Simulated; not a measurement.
Reactions of `C#COC[SiH3]`.

Calculated with an electronic-structure code (gas phase, PBE0-D4/def2-TZVP geometries, no zero-point term in ΔE). CCSD(T)/CBS adds triple-zeta CCSD(T) − MP2 to the extrapolated MP2 energy (def2 sets, frozen cores). This one scheme is used for every species. For As, Ge outer-core shells are correlated without core-valence functions, which leaves a few kJ/mol of doubt a bond. Scalar relativity is left out up to krypton. One conformer a species, not always the lowest.

```
                                                                reaction  CCSD/CBS(def2) (kJ/mol)  CCSD(T)/CBS(def2) (kJ/mol)
                  `C#COC[SiH3]` + `C[AsH]C` → `C[As](C)[SiH3]` + `C#COC`                      -48                         -49
             `C#COC[SiH3]` + `N[SiH](N)N` → `N[SiH](N)N[SiH3]` + `C#COC`                      -78                         -77
             `C#COC[SiH3]` + `C=C[SiH3]` → `C=C([SiH3])C[SiH3]` + `C#CO`                      -65                         -66
                       `C#COC[SiH3]` + `C=CCS` → `C=CCS[SiH3]` + `C#COC`                      -82                         -83
`C#COC[SiH3]` + `[CH2]1[NH][GeH2]1` → `[SiH3][CH]1[NH][GeH2]1` + `C#COC`                      -28                         -28
                 `C#COC[SiH3]` + `[SiH3]SS` → `[SiH3]SS[SiH3]` + `C#COC`                      -82                         -83
                           `C#COC[SiH3]` + `OBF` → `FBOC[SiH3]` + `C#CO`                        9                          10
```

Largest T1 diagnostic: 0.013, for `FBOC[SiH3]`.

Wall times of runs on species here (5 to 15 atoms): PBE0-D4/def2-TZVP relaxation (17 runs), 3.5 to 64 s each; PBE0-D4/def2-TZVP vibrational analysis (13 runs), 10 s to 4.7 min each. They ran on 2 to 4 threads of various Arm Neoverse and Intel Xeon processors (where recorded). Some hosts were shared with other jobs. The program was a development build.
